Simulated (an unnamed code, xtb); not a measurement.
One start relaxed at several levels (xtb for GFN2-xTB, else the unnamed code in def2-TZVP; the unnamed code runs restricted): AlF(CH3)2, start shape: T-shaped, trans C/F.

```xyz
10

Al     0.2757    -0.1937     1.1269
F      0.8403     1.0032     2.3867
C     -0.3492    -1.5183    -0.2674
H     -0.5159    -1.0007    -1.2121
H      0.4104    -2.2879    -0.4043
H     -1.2795    -1.9813     0.0618
C      0.1689     1.2940    -0.2386
H      0.4673     2.2347     0.2241
H      0.8359     1.0718    -1.0716
H     -0.8539     1.3784    -0.6055
```
Charge 0, spin multiplicity 1.

Bonds are judged by distance (1.2 times the sum of covalent radii, 1.32 for bridging hydrogen, 1.5 where pieces are held stiffly; atoms across a flat four-ring of two O, N, S or halogen bridges, and doubly bridged s-block atoms, are not joined).

```json
[
 {"level": "GFN2-xTB", "first stationary point": "very flat minimum (lowest mode 20 cm⁻¹; its symmetry is not resolved)", "lowering from it (kcal/mol)": "0.0", "final structure": "same bonds, trigonal planar", "point group": "Cs", "Al–C bonds (Å)": "1.988 to 1.989", "Al–F bonds (Å)": "1.660", "C–H bonds (Å)": "1.091 to 1.095", "lowest mode (cm⁻¹)": "20", "rough cost (core-s, shared machine)": "-"},
 {"level": "PBE-D3(BJ)", "first stationary point": "very flat minimum (lowest mode 8i cm⁻¹; its symmetry is not resolved)", "lowering from it (kcal/mol)": "0.0", "final structure": "same bonds, trigonal planar", "point group": "Cs", "Al–C bonds (Å)": "[?]", "Al–F bonds (Å)": "[?]", "C–H bonds (Å)": "[?]", "lowest mode (cm⁻¹)": "8i", "rough cost (core-s, shared machine)": "100"}
]
```

Task: Estimate the withheld PBE-D3(BJ) entries.

Result: 
- PBE-D3(BJ), Al–C bonds (Å): 1.954
- PBE-D3(BJ), Al–F bonds (Å): 1.678
- PBE-D3(BJ), C–H bonds (Å): 1.099 to 1.102
